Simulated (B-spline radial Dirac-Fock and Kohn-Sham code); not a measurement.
These are calculated numbers from a radial B-spline solver; the model is relaxed Dirac-Fock hole states (ΔSCF) with Breit and QED corrections and a finite nucleus. Free neutral atoms.

Task: Order these X-ray lines by photon energy, lowest first.
A. Po Kβ1
B. Gd Kβ2''
C. Fr Kβ3
D. Dy Kα1
E. Pt Kα1
F. Ra Kβ1

Result: D (45995.8 eV), B (49924.8 eV), E (66826.4 eV), A (89796.0 eV), C (96802.0 eV), F (100117.2 eV).
